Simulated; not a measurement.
Problem. The table gives one normalised radial function P(r) = r R(r) (large component) of Og in [Rn] 5f14 6d10 7s2 7p6 (r in bohr). All-electron calculation, Dirac Kohn-Sham, PBE, spin-unpolarised, spherical densities, point nucleus. Program: a radial shooting solver on a logarithmic mesh with Libxc functionals.

r           P
0.002095   0.0007
0.002885   0.0014
0.003973   0.0028
0.005471   0.0057
0.007535   0.0113
0.01038    0.0225
0.01429    0.0437
0.01952    0.0803
0.02688    0.1399
0.03702    0.2185
0.05099    0.2858
0.07021    0.2702
0.09669    0.0902
0.1332    -0.2203
0.1834    -0.3925
0.2505    -0.1287
0.345      0.4116
0.4751     0.5090
0.6543    -0.1456
0.901     -0.8875
1.241     -1.0205
1.709     -0.6464
2.353     -0.2523
3.215     -0.0622
4.427     -0.0081
6.097     -0.0005
8.396     0.0000

Which n and l does it have? It may be an empty orbital.

Solution. n = 6, l = 2: the number of nodes gives n - l - 1 = 3, the rise at small r points to l (for j = l - 1/2 the large component starts as r^gamma with gamma = sqrt(l^2 - (Z/c)^2) = 1.81 and the r^(l+1) term takes over further out; the orbital of l - 1 with the same j starts with the same power, but with a larger coefficient, and does not steepen), and the extent must fit the shell. The curve is that of 6d3/2; the two j differ most near the nucleus, where j = l - 1/2 has the larger amplitude, and in heavy atoms j = l - 1/2 is also the more compact. 6d3/2: eigenvalue -38.955 eV, 3 radial nodes at r = 0.107, 0.271, 0.619 bohr, <r> = 1.26 bohr, 90 % of the charge inside 1.83 bohr.

Time and hardware: the run behind this took 0.28 s (wall time) on one thread (processor not recorded).
